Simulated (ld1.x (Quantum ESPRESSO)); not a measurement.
# Reading a pseudo-wave (protactinium)

Columns: radius, all-electron u(r) and pseudo u(r) of the 6d shell (level -2.39 eV) of protactinium in the configuration [Xe] 4f14 5d10 5f2 6s2 6p6 6d1 7s2 7p0; PBEsol, scalar-relativistic, PAW scheme, ld1.x (Quantum ESPRESSO) 7.5.

| r (bohr) | all-electron | pseudo |
| --- | --- | --- |
| 0.200 | -0.0960 | -0.0023 |
| 0.400 | -0.0364 | -0.0176 |
| 0.600 | 0.2259 | -0.0550 |
| 0.800 | 0.2418 | -0.1174 |
| 1.000 | 0.0961 | -0.2004 |
| 1.200 | -0.0917 | -0.2942 |
| 1.400 | -0.2615 | -0.3864 |
| 1.600 | -0.3934 | -0.4660 |
| 1.800 | -0.4861 | -0.5259 |
| 2.000 | -0.5449 | -0.5643 |
| 2.200 | -0.5772 | -0.5843 |
| 2.400 | -0.5897 | -0.5909 |
| 2.600 | -0.5882 | -0.5882 |
| 2.800 | -0.5771 | -0.5771 |
| 3.000 | -0.5596 | -0.5596 |
| 3.200 | -0.5381 | -0.5381 |
| 3.400 | -0.5141 | -0.5141 |
| 3.600 | -0.4887 | -0.4887 |
| 3.800 | -0.4626 | -0.4626 |
| 4.000 | -0.4363 | -0.4363 |
| 4.200 | -0.4102 | -0.4102 |
| 4.400 | -0.3846 | -0.3846 |
| 4.600 | -0.3597 | -0.3597 |
| 4.800 | -0.3356 | -0.3356 |
| 5.000 | -0.3124 | -0.3124 |
| 5.200 | -0.2903 | -0.2903 |

How many radial nodes do the two functions have?

The all-electron 6d function has n − l − 1 = 3 (the table is too coarse to show those close to the nucleus); the pseudo-wave has 0, since the states of the same l below it are removed with the core.

At about which radius was the pseudo-wave matched?

2.60 bohr, where the columns begin to agree (steps of 0.20 bohr).

Where does each function peak?

Outermost all-electron maximum near 2.40 bohr, pseudo maximum near 2.40 bohr (to the table’s step).

Is the pseudo-wave norm-conserving?

No, it belongs to a PAW set: the norm inside the radius is not constrained, and the difference is carried by the augmentation charge.

Cost: the calculation behind this took 2.8 s (wall time) on one thread (processor not recorded).
